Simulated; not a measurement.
C₆H₁₂CuN₂O₄⁺, that is trans-Cu(NH3)2(malonaldehydate)2 with one electron fewer. Charge 1, multiplicity 3. Geometry PBE-D4/def2-SVP, that of the neutral doublet; atoms count from 1.

Cartesian coordinates in Å:
```
Cu 0.001 -0.001 0.000
N -1.102 -1.722 -1.096
H -1.685 -2.318 -0.493
H -0.430 -2.344 -1.564
H -1.720 -1.345 -1.826
N 1.100 1.723 1.095
H 1.691 2.312 0.493
H 1.709 1.351 1.835
H 0.425 2.351 1.551
O -0.554 1.304 -1.466
C 0.226 1.651 -2.400
C 1.525 1.174 -2.682
C 2.162 0.138 -1.962
O 1.740 -0.488 -0.947
H -0.167 2.434 -3.101
H 2.053 1.598 -3.549
H 3.169 -0.173 -2.345
O 0.555 -1.305 1.466
C -0.224 -1.652 2.401
C -1.524 -1.175 2.683
C -2.160 -0.139 1.963
O -1.738 0.487 0.948
H 0.168 -2.435 3.101
H -2.051 -1.599 3.550
H -3.168 0.172 2.347
```

Single mean-field runs in def2-TZVP are fitted with def2-universal-jkfit.

(1) Estimate the Mulliken populations from the PBE0/def2-TZVP orbitals of the program.

(2) Where does the spin sit?

(3) And the Mayer bond orders between bonded heavy atoms (over 0.3)?

Results:

(1) 
```tsv
atom	charge (e)	spin (α − β)	d electrons
Cu1	0.39	0.79	9.30
N2	-0.56	0.15	–
H3	0.30	0.00	–
H4	0.30	0.00	–
H5	0.30	0.00	–
N6	-0.56	0.15	–
H7	0.30	0.00	–
H8	0.30	0.00	–
H9	0.30	0.00	–
O10	-0.28	0.20	–
C11	0.14	-0.02	–
C12	-0.26	0.02	–
C13	0.14	-0.02	–
O14	-0.28	0.20	–
H15	0.17	0.03	–
H16	0.17	0.00	–
H17	0.17	0.03	–
O18	-0.28	0.20	–
C19	0.14	-0.02	–
C20	-0.26	0.02	–
C21	0.14	-0.02	–
O22	-0.28	0.20	–
H23	0.17	0.03	–
H24	0.17	0.00	–
H25	0.17	0.03	–
```
Mulliken values and Mayer orders depend strongly on the basis.

(2) Summed by element: Cu 0.79, N 0.31, H 0.11, O 0.81, C -0.02, of 2 unpaired in all. Largest on single atoms: Cu1 0.79, O22 0.20, O10 0.20.

(3) Cu1–N2 0.43 (2.32 Å); Cu1–N6 0.43 (2.32 Å); Cu1–O10 0.51 (2.04 Å); Cu1–O14 0.51 (2.04 Å); Cu1–O18 0.51 (2.04 Å); Cu1–O22 0.51 (2.04 Å); O10–C11 1.52 (1.27 Å); C11–C12 1.36 (1.41 Å); C12–C13 1.36 (1.41 Å); C13–O14 1.52 (1.27 Å); O18–C19 1.52 (1.27 Å); C19–C20 1.36 (1.41 Å); C20–C21 1.36 (1.41 Å); C21–O22 1.52 (1.27 Å).
